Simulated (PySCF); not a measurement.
Isomers of C2H10N2Si, one conformer each; single-point electronic energies without zero-point terms and without any empirical dispersion term.

All values: CAM-B3LYP/def2-SVPD (PySCF, non-relativistic), each on one gas-phase PBE0-D3(BJ)/def2-SVP geometry that isn't relaxed in the solvent. The solvent is an IEF-PCM continuum (cavity from Bondi-type radii × 1.2). Only the electrostatic response of the medium enters.

```csv
isomer,"relative energy, gas (kJ/mol)",dipole (D)
`CC[SiH](N)N`,0.0,0.39
`CCN[SiH2]N`,58.0,0.77
```

Q: How do the relative energies look in cyclohexane (ε = 2.017)?

A: 
```
       isomer  relative energy, solvent (kJ/mol)  E(solvent) − E(gas) (kJ/mol)  dipole in solvent (D)
`CC[SiH](N)N`                                0.0                          -7.8                   0.44
 `CCN[SiH2]N`                               59.6                          -6.2                   0.85
```

The order is unchanged. Conformers: `[CH3:1][CH2:2][SiH:3]([NH2:4])[NH2:5]` with C1–C2–Si3–N4 -57°, C2–Si3–N4–H 91° and -60°, C2–Si3–N5–H -36° and 180°; `[CH3:1][CH2:2][NH:3][SiH2:4][NH2:5]` with C1–C2–N3–Si4 -92°, C2–N3–Si4–N5 -151°, N3–Si4–N5–H -151° and 61°. `CC[SiH](N)N` gains most from the continuum, while `CCN[SiH2]N` has the largest gas-phase dipole. The gains span 1.6 kJ/mol, the gas-phase energies 58.0 kJ/mol.

Time and hardware: 4 timed runs behind this (TDDFT CAM-B3LYP/def2-SVPD; inputs of 15 atoms) took 36 to 59 s of wall time each, on one thread of Arm Neoverse N1 (where recorded). Some hosts were shared with other jobs, which can slow a run.
